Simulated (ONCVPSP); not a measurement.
## Building the ONCV potential for Ac (Z = 89) (PBEsol, scalar-relativistic).

```
Element                 : Ac (Z = 89)
Generator               : ONCVPSP 4.0.1
Type                    : optimised norm-conserving Vanderbilt (ONCV)
Functional              : PBEsol
Relativity              : scalar-relativistic
Frozen core             : [Xe] 4f14 5d10
Valence charge          : 11
Reference configuration : 6s2 6p6 6d1 7s2
Partial waves           : 6s+7s: rc 2.80 bohr, ncon 5, nbas 8, qcut 3.8 1/bohr, 2 projectors; 6p: rc 2.05 bohr, ncon 3, nbas 8, qcut 4.6 1/bohr, 1 projector; 6d: rc 4.00 bohr, ncon 4, nbas 8, qcut 3.7 1/bohr, 2 projectors, debl 3.9 Ha; f scattering state at 0.17 Ha: rc 4.00 bohr, ncon 4, nbas 7, qcut 2.2 1/bohr, 2 projectors, debl 1 Ha
Local potential         : polynomial inside 1.90 bohr (lpopt 3, dvloc0 6 Ha)
Core correction         : Teter function, fcfact 5, rcfact 1.25
```

In the f channel the program set the typed energies aside and used 0.000, 1.000 Ha.

- Cutoffs needed: 9.2 Ha and 24 Ha (the cutoffs (Ha) at which the residual kinetic energy of the hardest occupied pseudo-wave falls to 1 and 0.1 mHa per electron)
- Ghost test: no bound ghost flagged; GHOST(+) flags only above 600 eV
- Configuration tests: 1 of 4 tests not solved or not reliable
- rms error of d²Exc/dni dnj: 4.34 mHa without and 0.27 mHa with the model core

The ONCVPSP run behind this took 6.5 s on one thread (processor not recorded).
